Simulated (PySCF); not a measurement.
Intended: CH₃ClF₂SSi (SMILES CS[Si](F)(F)Cl), singlet, at a GFN2-xTB geometry, TPSS/6-31G in PySCF.

Input for PySCF:
```python
from pyscf import gto, scf, dft

mol = gto.M(
    atom='''
C    -2.448879   -0.071136   -0.468875
S    -1.141275    1.209124   -0.481910
Si    0.567850    0.027731   -0.091478
F     0.931868   -0.894907   -1.347071
F     1.823600    1.001969   -0.042193
Cl    0.489920   -1.139387    1.512851
H    -3.384786    0.449647   -0.638719
H    -2.270639   -0.783423   -1.267188
H    -2.468663   -0.567612    0.495333
''',
    basis='6-31g',
    charge=0,
    spin=0,
    verbose=4,
)

mf = dft.RKS(mol)
mf.xc = 'tpss,lyp'
mf.kernel()
```

What the program printed (banner, timings and long lists left out):

```
PySCF version 2.14.0

[INPUT] verbose = 4
[INPUT] num. atoms = 9
[INPUT] num. electrons = 74
[INPUT] charge = 0
[INPUT] spin (= nelec alpha-beta = 2S) = 0
[INPUT] symmetry False subgroup None
[INPUT] Mole.unit = angstrom
[INPUT] Symbol           X                Y                Z      unit          X                Y                Z       unit  Magmom
[INPUT]  1 C     -2.448879000000  -0.071136000000  -0.468875000000 AA   -4.627710622199  -0.134427557597  -0.886045336655 Bohr   0.0
[INPUT]  2 S     -1.141275000000   1.209124000000  -0.481910000000 AA   -2.156697182813   2.284913210639  -0.910677916689 Bohr   0.0
[INPUT]  3 Si     0.567850000000   0.027731000000  -0.091478000000 AA    1.073080979834   0.052403995160  -0.172868366423 Bohr   0.0
[INPUT]  4 F      0.931868000000  -0.894907000000  -1.347071000000 AA    1.760975304246  -1.691129136956  -2.545595260344 Bohr   0.0
[INPUT]  5 F      1.823600000000   1.001969000000  -0.042193000000 AA    3.446104560757   1.893446995304  -0.079733214374 Bohr   0.0
[INPUT]  6 Cl     0.489920000000  -1.139387000000   1.512851000000 AA    0.925814622947  -2.153129379890   2.858874057274 Bohr   0.0
[INPUT]  7 H     -3.384786000000   0.449647000000  -0.638719000000 AA   -6.396318530262   0.849709682732  -1.207003980556 Bohr   0.0
[INPUT]  8 H     -2.270639000000  -0.783423000000  -1.267188000000 AA   -4.290885837756  -1.480454909685  -2.394638268335 Bohr   0.0
[INPUT]  9 H     -2.468663000000  -0.567612000000   0.495333000000 AA   -4.665096963847  -1.072631225017   0.936043710459 Bohr   0.0

nuclear repulsion = 478.949004818236
number of shells = 42
number of NR pGTOs = 216
number of NR cGTOs = 72
basis = 6-31g
ecp = {}

******** <class 'pyscf.dft.rks.RKS'> ********
method = RKS
initial guess = minao
damping factor = 0
level_shift factor = 0
DIIS = <class 'pyscf.scf.diis.CDIIS'>
diis_start_cycle = 1
diis_space = 8
diis_damp = 0
SCF conv_tol = 1e-09
SCF conv_tol_grad = None
SCF max_cycles = 50
direct_scf = True
direct_scf_tol = 1e-13
XC library pyscf.dft.libxc version 7.1.2
    S. Lehtola, C. Steigemann, M. J. T. Oliveira, and M. A. L. Marques,  SoftwareX 7, 1–5 (2018)
XC functionals = tpss,lyp
    J. Tao, J. P. Perdew, V. N. Staroverov, and G. E. Scuseria,  Phys. Rev. Lett. 91, 146401 (2003)
    J. P. Perdew, J. Tao, V. N. Staroverov, and G. E. Scuseria,  J. Chem. Phys. 120, 6898 (2004)
    C. Lee, W. Yang, and R. G. Parr,  Phys. Rev. B 37, 785 (1988)
    B. Miehlich, A. Savin, H. Stoll, and H. Preuss,  Chem. Phys. Lett. 157, 200 (1989)
radial grids:
    Treutler-Ahlrichs [JCP 102, 346 (1995); DOI:10.1063/1.469408] (M4) radial grids

becke partition: Becke, JCP 88, 2547 (1988); DOI:10.1063/1.454033
pruning grids: <function nwchem_prune>
grids dens level: 3
symmetrized grids: False
atomic radii adjust function: <function treutler_atomic_radii_adjust>
small_rho_cutoff = 0
Set gradient conv threshold to 3.16228e-05
Initial guess from minao.
tot grids = 129008
init E= -1388.37934412867
  HOMO = -0.271505869888958  LUMO = -0.0385602978725175  gap/eV = 6.33877
cycle= 1 E= -1387.49041948655  delta_E= 0.889  |g|= 0.937  |ddm|= 3.02
  HOMO = -0.22051636275488  LUMO = -0.061987432237343  gap/eV = 4.31379
cycle= 2 E= -1387.02749610058  delta_E= 0.463  |g|= 1.89  |ddm|= 3.25
  HOMO = -0.232940053591167  LUMO = -0.05129939356962  gap/eV = 4.94269
cycle= 3 E= -1387.67235897436  delta_E= -0.645  |g|= 0.202  |ddm|= 2.19
  HOMO = -0.249142426430359  LUMO = -0.0517534955131664  gap/eV = 5.37123
cycle= 4 E= -1387.68494852202  delta_E= -0.0126  |g|= 0.0525  |ddm|= 0.401
  HOMO = -0.246622205184875  LUMO = -0.0523645878140384  gap/eV = 5.28602
cycle= 5 E= -1387.68569122526  delta_E= -0.000743  |g|= 0.0109  |ddm|= 0.0801
  HOMO = -0.246542179471267  LUMO = -0.0519417724661251  gap/eV = 5.29535
cycle= 6 E= -1387.68571919017  delta_E= -2.8e-05  |g|= 0.00435  |ddm|= 0.0162
  HOMO = -0.246406613547941  LUMO = -0.0518601569521164  gap/eV = 5.29388
cycle= 7 E= -1387.68572269066  delta_E= -3.5e-06  |g|= 0.00122  |ddm|= 0.00525
  HOMO = -0.246383997718386  LUMO = -0.0518867988259082  gap/eV = 5.29254
cycle= 8 E= -1387.68572302255  delta_E= -3.32e-07  |g|= 0.000288  |ddm|= 0.00171
  HOMO = -0.246393767597922  LUMO = -0.0519015958117859  gap/eV = 5.29240
cycle= 9 E= -1387.68572304076  delta_E= -1.82e-08  |g|= 5.53e-05  |ddm|= 0.00044
  HOMO = -0.246396124382449  LUMO = -0.0518942348034162  gap/eV = 5.29267
cycle= 10 E= -1387.68572304178  delta_E= -1.02e-09  |g|= 2.86e-05  |ddm|= 0.000143
  HOMO = -0.246392539837155  LUMO = -0.0518934582745105  gap/eV = 5.29259
cycle= 11 E= -1387.68572304202  delta_E= -2.44e-10  |g|= 7.8e-06  |ddm|= 5.52e-05
  HOMO = -0.246395695960816  LUMO = -0.0518952624499538  gap/eV = 5.29263
Extra cycle  E= -1387.68572304199  delta_E= 3.09e-11  |g|= 1.3e-05  |ddm|= 3.22e-05
converged SCF energy = -1387.68572304199
```

Task: Diagnose this run.

Result: The correlation part of another functional was typed. The run ends without an error, but with the wrong result: -1387.68572 Eh against -1387.52425 Eh for the correct input (-101.3 kcal/mol). Signs: functional in use tpss,lyp in place of tpss. Mend: 'tpss'.
```diff
 mf = dft.RKS(mol)
-mf.xc = 'tpss,lyp'
+mf.xc = 'tpss'
 mf.kernel()
```
